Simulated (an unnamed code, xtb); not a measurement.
One start, two levels: HfF2Cl2, start shape: tetrahedral.

```xyz
5

Hf     0.0140     0.1012    -0.0158
F      0.7269     1.6123     1.5747
F     -0.3384     1.1975    -2.0147
Cl    -2.3367    -1.0680     0.8169
Cl     1.9343    -1.8429    -0.3611
```
Charge 0, spin multiplicity 1.

With GFN2-xTB in xtb the first stationary point (minimum) lies 54.4 kcal/mol below the start; the intended bonds are there, in a shape that is four-coordinate with largest angles of 159° and 102°, trans Cl/Cl; point group C2v.

Q: What does PBE0/def2-TZVP with def2 ECPs, restricted in the unnamed code give from the same start?

A: The same connectivity: the first stationary point (minimum) lies 117.9 kcal/mol below the start; the intended bonds are there, in a shape that is tetrahedral; point group C2v.
Bonds (Å): Hf1–F2 1.886, Hf1–F3 1.886, Hf1–Cl4 2.332, Hf1–Cl5 2.332; angles (°): F2–Hf1–F3 108.2, F2–Hf1–Cl4 109.4, F2–Hf1–Cl5 109.4, F3–Hf1–Cl4 109.4, F3–Hf1–Cl5 109.4, Cl4–Hf1–Cl5 110.9. Spin–orbit coupling is left out, which matters for heavy atoms. Bonds are judged by distance (1.2 times the sum of covalent radii, 1.32 for bridging hydrogen, 1.5 where pieces are held stiffly; atoms across a flat four-ring of two O, N, S or halogen bridges, and doubly bridged s-block atoms, are not joined).
